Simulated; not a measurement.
Neutral iron, configuration [Ar] 3d(up 3.5, down 2.5) 4s2 (fractional occupations, a model configuration). Method: scalar-relativistic Kohn-Sham, PBE, spin-polarised, spherical densities, finite nucleus; Fermi nuclear charge, rms radius 3.7377 fm; computed with a radial shooting solver on a logarithmic mesh with Libxc functionals.

Radial electron density D(r) = 4 pi r^2 rho(r):

```
   r/bohr * D(r) (the largest magnitude, 34.7, reaches the edge; | marks zero)
  0.00221 |*
 0.002532 |*
 0.002901 | *
 0.003324 | *
 0.003808 |  *
 0.004363 |   *
 0.004998 |    *
 0.005726 |     *
 0.006561 |       *
 0.007516 |         *
 0.008611 |           *
 0.009866 |              *
   0.0113 |                 *
  0.01295 |                    *
  0.01484 |                        *
    0.017 |                             *
  0.01947 |                                 *
  0.02231 |                                     *
  0.02556 |                                         *
  0.02929 |                                             *
  0.03355 |                                               *
  0.03844 |                                                 *
  0.04404 |                                                *
  0.05045 |                                               *
  0.05781 |                                            *
  0.06623 |                                         *
  0.07587 |                                       *
  0.08693 |                                      *
  0.09959 |                                      *
   0.1141 |                                         *
   0.1307 |                                              *
    0.151 |                                                   *
    0.173 |                                                      *
   0.1982 |                                                      *
    0.227 |                                                  *
   0.2601 |                                           *
    0.298 |                                  *
   0.3414 |                          *
   0.3911 |                     *
   0.4481 |                    *
   0.5134 |                     *
   0.5882 |                        *
   0.6739 |                         *
   0.7721 |                         *
   0.8846 |                     *
    1.013 |                 *
    1.161 |            *
     1.33 |        *
    1.524 |     *
    1.746 |   *
        2 |  *
    2.292 | *
    2.626 | *
    3.008 |*
    3.446 |*
    3.948 |*
    4.524 *
    5.183 *
    5.938 *
    6.803 *
    7.794 *
    8.929 *
    10.23 *
```

D(r) has 3 maxima, at r = 0.0407, 0.186, 0.690 bohr, and minima at 0.0890, 0.441 bohr, inside which lie 2.11, 10.65 electrons.

Run time: the run behind this took 0.18 s (wall time) on one thread (processor not recorded).
